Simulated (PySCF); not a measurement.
Calculation: B3LYP-D3(BJ)/def2-TZVP // B3LYP-D3(BJ)/def2-SVP run with PySCF. Isolated molecules, 0 K electronic values unless said otherwise. B3LYP has the VWN-RPA correlation part, as in Gaussian. Delta-SCF ions had no search for a lower state. 

Reference species: [B(Cl)3(NH3)] (neutral, multiplicity 1).

* **vertical ionisation energy (Delta-SCF)**: 10.04 eV
* **HOMO–LUMO gap**: 7.09 eV
* **dipole moment**: 6.13 D

Changed species: [B(Cl)3(N(CH3)3)] (adduct with N(CH3)3; the reference has adduct with NH3).

Give the shifts of the vertical ionisation energy (Delta-SCF), HOMO–LUMO gap and dipole moment.

the vertical ionisation energy (Delta-SCF) drops by 0.34 eV, to 9.70 eV; the HOMO–LUMO gap rises by 0.72 eV, to 7.81 eV; the dipole moment increases by 0.41 D, to 6.54 D.
